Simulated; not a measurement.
Isolated molecules relaxed with PBE0-D4/def2-TZVP; ΔE leaves out vibrations. CCSD(T)/CBS adds triple-zeta CCSD(T) − MP2 to the extrapolated MP2 energy (def2 sets, frozen cores). One conformer a species, not always the lowest.

Consider the ligand exchange at the Si–S bond: `C[SiH](O)S[SiH3]` + `O[Si](Cl)(Cl)Cl` → `[SiH3]O[Si](Cl)(Cl)Cl` + `C[SiH](O)S`.

```csv
level,ΔE (kJ/mol)
SCS-MP2/def2-TZVPP,-50.6
CCSD/CBS(def2),-48.5
```

What does CCSD(T)/CBS give? (An estimate is asked.)

The calculation gave: -44.3 kJ/mol. The listed levels differ from it by -6.3, -4.2 kJ/mol.

Largest T1 diagnostic among the species: 0.011.

From PBE to PBE0 (25 % exact exchange), in def2-TZVPP and without D4, ΔE moves by −4.4 kJ/mol. In def2-TZVPP, CCSD(T) changes the Hartree–Fock value by +20.3 kJ/mol (the triples alone add +4.2 kJ/mol) and MP2 changes it by +23.7 kJ/mol.

CCSD(T)/CBS has its own doubt, a few kJ/mol and more with outer-core shells, so smaller differences from it don't rank the levels.

Wall times of runs on species here: PBE0-D4/def2-TZVP vibrational analysis (3 runs), 2.1 to 2.7 min each. They ran on 2 to 4 threads of Arm Neoverse V2 or Intel Xeon 6975P-C (where recorded). Some shared hosts; development build.
